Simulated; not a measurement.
Basis-set extrapolation for `C=CCOC(C)=O` (PBE0-D4/def2-TZVP geometry, frozen core, the Gaussian-basis code of the program). Multiplicity 1, RHF reference.

```tsv
	def2-TZVPP	def2-QZVPP
HF	-343.856128	-343.871714
MP2 correlation	-1.280602	-1.370356
CCSD(T) correlation	-1.378806	not run
```

Energies in hartree. Use E(X) = E(∞) + A·exp(−7.88·√X) for Hartree–Fock and E(X) = E(∞) + B·X^(−2.97) for correlation, with X = 3 and 4, and add CCSD(T) minus MP2 of the smaller set to the MP2 limit.

Problem. What is the CCSD(T) energy at the basis-set limit?

Solution. HF limit: -343.871714 + (-0.015586) × 0.13774 = -343.87386. MP2 limit: -1.370356 + (-0.089754) × 0.74074 = -1.43684. Higher-order term: -1.378806 − (-1.280602) = -0.09820. Total: -345.40890 hartree, 456.7 kJ/mol below CCSD(T)/def2-TZVPP.

Wall-clock time of a run on this molecule: PBE0-D4/def2-TZVP relaxation, 68 s. It ran on one NVIDIA H100 GPU, with 2 threads of AMD EPYC 7R13. Shared host and GPU; development build.
